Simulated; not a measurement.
Species: Si+. Configuration: [Ne] 3s2 3p1. All-electron calculation, Dirac Kohn-Sham, exchange-only PBE, spin-unpolarised, spherical densities, point nucleus; open shells fill j = l - 1/2 first. Program: a radial shooting solver on a logarithmic mesh with Libxc functionals.

Radial electron density D(r) = 4 pi r^2 rho(r):

r (bohr),D(r) (e/bohr)
0.01396,2.992
0.01574,3.614
0.01789,4.390
0.02017,5.230
0.02293,6.248
0.02585,7.312
0.02938,8.550
0.03312,9.782
0.03735,11.05
0.04245,12.38
0.04786,13.54
0.05439,14.60
0.06133,15.35
0.0697,15.79
0.07859,15.82
0.08932,15.41
0.1007,14.64
0.1136,13.59
0.1291,12.30
0.1455,11.14
0.1654,10.17
0.1865,9.712
0.2119,9.807
0.2389,10.44
0.2716,11.54
0.3062,12.72
0.3452,13.73
0.3924,14.29
0.4424,14.12
0.5028,13.10
0.5669,11.46
0.6444,9.255
0.7265,7.073
0.8257,4.967
0.931,3.428
1.05,2.401
1.193,1.825
1.345,1.639
1.529,1.632
1.724,1.646
1.959,1.569
2.209,1.381
2.511,1.092
2.831,0.7952
3.192,0.5273
3.627,0.3066
4.09,0.1666
4.648,0.07732
5.241,0.03328
5.957,0.01167
6.716,0.003733
7.633,0.0009180
8.606,0.0002023

D(r) has 3 maxima, at r = 0.0749, 0.405, 1.68 bohr, and minima at 0.196, 1.43 bohr, inside which lie 2.20, 10.46 electrons.

Cost: the run behind this took 0.08 s on one thread (processor not recorded).
